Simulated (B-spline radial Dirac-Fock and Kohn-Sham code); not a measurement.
# Relativistic shifts of the levels of Fm⁷⁺

System: fermium as Fm⁷⁺ in the configuration [Rn] 5f7.

Both columns are ΔSCF binding energies of the configuration average from an atomic code on a B-spline grid: non-relativistic Hartree-Fock with a point nucleus, and Dirac-Fock with a finite nucleus and the Coulomb interaction alone, averaged over the two j levels with weights 2j+1.

```csv
shell,Hartree-Fock (eV),Dirac-Fock (eV),shift (eV),shift (%)
1s,120227.5,143032.6,+22805.05,+18.97
2s,21454.8,27853.0,+6398.26,+29.82
2p,20792.3,23015.7,+2223.36,+10.69
3s,5704.3,7372.3,+1667.95,+29.24
3p,5375.4,6018.6,+643.18,+11.97
3d,4767.1,4733.5,-33.65,-0.71
4s,1622.8,2092.0,+469.25,+28.92
4p,1465.2,1639.1,+173.92,+11.87
4d,1172.1,1157.8,-14.35,-1.22
4f,761.8,705.4,-56.36,-7.40
5s,459.4,581.8,+122.40,+26.65
5p,392.3,431.7,+39.46,+10.06
5d,271.3,262.6,-8.77,-3.23
5f,129.5,116.0,-13.54,-10.45
6s,142.3,170.0,+27.80,+19.54
6p,117.3,124.7,+7.34,+6.26
```

Relativity binds 1s, 2s, 2p, 3s, 3p, 4s, 4p, 5s, 5p, 6s, 6p more strongly, among those listed most of all 2s in relative terms, and 3d, 4d, 4f, 5d, 5f more weakly, because the contracted s and p shells screen the nucleus better.

Values without a named source are computed, but for edge energies of neutral atoms, which are taken from tables.
